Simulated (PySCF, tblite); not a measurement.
Isomers of C2H11FN2Si2. Computed with GFN2-xTB (tblite): harmonic, unscaled wavenumbers at the GFN2-xTB geometry, gas phase. The method is semi-empirical: single wavenumbers can be off by several per cent or more. Modes of hydrogen on silicon can be 10 to 20 % off. One conformer each.

Electronic energies: PBE0/pcSseg-1 single points on the GFN2-xTB geometries (PySCF, gas phase).

```
             SMILES  electronic energy, lowest = 0 (kcal/mol)
  NCCN[SiH2][SiH2]F                                      38.7
  NCC[SiH2]N[SiH2]F                                       9.3
N[Si@H](F)NCC[SiH3]                                       0.0
  CNC[SiH2]N[SiH2]F                                      17.9
```

Question: How do GFN2-xTB zero-point energies change the relative energies?

Answer: 
```tsv
SMILES	ZPE (kcal/mol)	of it from modes above 1550 cm⁻¹	electronic (kcal/mol)	with ZPE, lowest = 0 (kcal/mol)	lowest mode (cm⁻¹)	rings
N[Si@H](F)NCC[SiH3]	83.2	44.8	0.0	0.0	29	0
NCC[SiH2]N[SiH2]F	83.4	46.8	9.3	9.5	23	0
CNC[SiH2]N[SiH2]F	82.8	43.6	17.9	17.6	24	0
NCCN[SiH2][SiH2]F	83.7	46.2	38.7	39.1	19	0
```

The zero-point energies span 0.9 kcal/mol, from `CNC[SiH2]N[SiH2]F` to `NCCN[SiH2][SiH2]F`. The order is unchanged.

Question: And how do the electronic energies of GFN2-xTB itself compare?

Answer: `N[Si@H](F)NCC[SiH3]` 0.0; `NCC[SiH2]N[SiH2]F` 0.3; `CNC[SiH2]N[SiH2]F` 1.9; `NCCN[SiH2][SiH2]F` 21.1 kcal/mol, lowest = 0. Against the energies above, taken from the same isomer `N[Si@H](F)NCC[SiH3]`, the largest difference is 17.6 kcal/mol.

Wall times with 18 atoms in the input: PBE0/pcSseg-1 NMR shielding in PySCF (4 runs), 51 to 69 s each. They ran on one thread of Arm Neoverse N1. The times give a sense of scale. The hosts were shared with other jobs, which can slow a run.
